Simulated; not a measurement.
Task: The livermorium ion Lv+ is in [Rn] 5f14 6d10 7s2 7p3. Method: non-relativistic Kohn-Sham, PBE, spin-polarised, spherical densities, point nucleus; computed with a radial shooting solver on a logarithmic mesh with Libxc functionals. Open shells are filled with parallel spins first. One electron is removed from 7p, 6d, 6p, 7s in turn, with full relaxation. Which removal costs least, and what does each cost?

Result: 7p 16.339 eV; 7s 21.552 eV; 6d 47.296 eV; 6p 98.033 eV. The 7p electron leaves first.

Time and hardware: 5 timed runs behind this took 0.29 to 0.31 s of wall time each (median 0.3 s), on one thread (processor not recorded).
